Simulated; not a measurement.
Input file:

```yaml
crystal:
  periodic: [false, false, false]
  atoms:
    - { symbol: B, position_ang: [-1.9751, 0.5467, 0.8227] }
    - { symbol: Al, position_ang: [-0.5884, -0.8658, 1.136] }
    - { symbol: "N", position_ang: [0.9976, -0.9441, 0.0847] }
    - { symbol: Si, position_ang: [1.7535, 0.7254, -0.1323] }
    - { symbol: Si, position_ang: [0.6649, -0.5832, -1.6391] }
    - { symbol: H, position_ang: [-1.874, 1.4043, -0.0491] }
    - { symbol: H, position_ang: [-2.9629, 0.6302, 1.4929] }
    - { symbol: H, position_ang: [-0.7553, -1.8773, 2.3304] }
    - { symbol: H, position_ang: [0.8619, 1.7891, 0.5246] }
    - { symbol: H, position_ang: [3.1507, 0.7143, -0.1628] }
    - { symbol: H, position_ang: [1.5407, -1.3172, -2.5075] }
    - { symbol: H, position_ang: [-0.7367, -0.2776, -1.8663] }
basis:
  gaussian: { orbitals: def2-SVP }
hamiltonian:
  xc: pbe0
  dispersion: d4
relax:
  f_tol: 0.02
  max_steps: 50
```

Command:

```bash
$ dft run input.yaml --threads 2 --pin off --max-ram 3072MiB --backend cpu --events-out ev --progress --plain --runs-dir out
```

Hardware: 2 threads of Intel(R) Xeon(R) Platinum 8488C (Sapphire Rapids), on a shared host.

Question: Roughly how long does this run take, and how much memory?

Answer: 2.3 min, with a peak of 0.3 GiB, for 33 ionic steps.
